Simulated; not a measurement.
Neutral bohrium, configuration [Rn] 5f14 6d5 7s2. All-electron calculation, scalar-relativistic Kohn-Sham, PBE, spin-polarised, spherical densities, point nucleus; open shells are filled with parallel spins first (spin-orbit coupling, left out, can overturn this in heavy ions). Program: a radial shooting solver on a logarithmic mesh with Libxc functionals.

Normalised radial functions P(r) = r R(r), r in bohr:

```
   r/bohr * 6p up, o 6d down (the largest magnitude, 1, reaches the edge; | marks zero, & curves that meet)
 0.001036                             &
 0.001416                             &
 0.001949                             &
 0.002663                             o*
 0.003668                             o*
 0.005011                             o*
   0.0069                             o *
 0.009427                             o  *
  0.01298                             o   *
  0.01774                             |o   *
  0.02442                             |o    *
  0.03337                             | o *
  0.04595                             |* o
  0.06277                         *   |   o
  0.08645                     *       |   o
   0.1181                         *   |o
   0.1626                         o   |    *
   0.2222                       o     |         *
    0.306                            o*
    0.418               *             |     o
   0.5757                   *         |       o
   0.7865                             o           *
    1.083                 o           |                          *
     1.48          o                  |                       *
    2.038           o                 |            *
    2.784                o            |   *
    3.834                     o       |*
    5.237                         o   *
    7.212                           o *
    9.853                             &
```

6p up: eigenvalue -44.190 eV, 4 radial nodes at r = 0.0484, 0.137, 0.308, 0.671 bohr, <r> = 1.34 bohr, 90 % of the charge inside 1.93 bohr. 6d down (empty): eigenvalue -2.645 eV, 3 radial nodes at r = 0.126, 0.324, 0.783 bohr, <r> = 2.33 bohr, 90 % of the charge inside 3.78 bohr.

Cost: the run behind this needed 0.55 s on one thread of Arm Neoverse N1. The host was shared with other jobs.
